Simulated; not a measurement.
All-electron atom: Cm4+ in [Rn] 5f5 7s1 (not the ground configuration).

Method: scalar-relativistic Kohn-Sham, LDA (Slater exchange, Perdew-Wang correlation), spin-polarised, spherical densities, finite nucleus; open shells are filled with parallel spins first (spin-orbit coupling, left out, can overturn this in heavy ions); Fermi nuclear charge, rms radius 5.8153 fm; computed with a radial shooting solver on a logarithmic mesh with Libxc functionals.

Energy parts (Ry):
total: -62361.5404
kinetic: 74598.6606
electron-nucleus: -158697.5320
Hartree: 22723.1860
exchange-correlation: -985.8550

Orbitals (lengths in bohr, moments of r in powers of bohr; <r^-3> diverges for s and p1/2; r(max) is where P^2 peaks):
orbital,occ.,eigenvalue (Ry),<r^-3>,r(max),<r>
1s up,1,-9456.194,-,0.007518,0.01281
1s down,1,-9456.193,-,0.007518,0.01281
2s up,1,-1800.946,-,0.04522,0.05374
2s down,1,-1800.942,-,0.04522,0.05374
2p up,3,-1475.219,57000,0.03910,0.05066
2p down,3,-1475.216,57000,0.03910,0.05066
3s up,1,-463.9465,-,0.1283,0.1388
3s down,1,-463.8967,-,0.1283,0.1388
3p up,3,-374.4141,14060,0.1321,0.1439
3p down,3,-374.3624,14060,0.1321,0.1439
3d up,5,-301.4225,1501,0.1082,0.1312
3d down,5,-301.3805,1501,0.1082,0.1312
4s up,1,-124.0106,-,0.2850,0.2991
4s down,1,-123.9732,-,0.2850,0.2991
4p up,3,-94.79149,3783,0.3067,0.3240
4p down,3,-94.75657,3783,0.3067,0.3239
4d up,5,-67.06103,371.5,0.3093,0.3353
4d down,5,-67.02260,371.5,0.3093,0.3352
4f up,7,-38.30761,84.60,0.2659,0.3275
4f down,7,-38.25452,84.61,0.2660,0.3274
5s up,1,-31.18229,-,0.5851,0.6129
5s down,1,-31.01937,-,0.5844,0.6117
5p up,3,-21.90790,948.9,0.6520,0.6911
5p down,3,-21.70628,955.6,0.6509,0.6896
5d up,5,-12.58705,77.99,0.7304,0.7995
5d down,5,-12.35416,78.58,0.7285,0.7980
6s up,1,-7.50829,-,1.212,1.301
6s down,1,-7.29911,-,1.216,1.309
6p up,3,-5.09056,179.5,1.431,1.565
6p down,3,-4.92584,173.9,1.440,1.578
5f up,5,-4.00209,9.952,0.8987,1.106
5f down,0,-3.76893,9.851,0.8974,1.117
7s up,1,-2.61134,-,2.618,2.766
7s down,0,-2.50389,-,2.635,2.796

The highest occupied level is 7s up at -35.529 eV. The configuration is held as typed, so some empty levels lie below it. Spin moment in Bohr magnetons: 6. The density falls to 0.001 e/bohr^3 at r = 3.87 bohr. Summed over all electrons, <r^2> = 51.65 bohr^2, which gives a Langevin (diamagnetic) susceptibility term of -40.9 x 10^-6 cm^3/mol. The electron density at the nucleus is 9.607e+06 e/bohr^3 (large components only). The spin density at the nucleus is 502.4 e/bohr^3 (1s 1.6, 2s -3.3, 3s -15.5, 4s 11.2, 5s -61.9, 6s 48.9, 7s 521.4).

The run behind this took 0.43 s on one thread (processor not recorded).
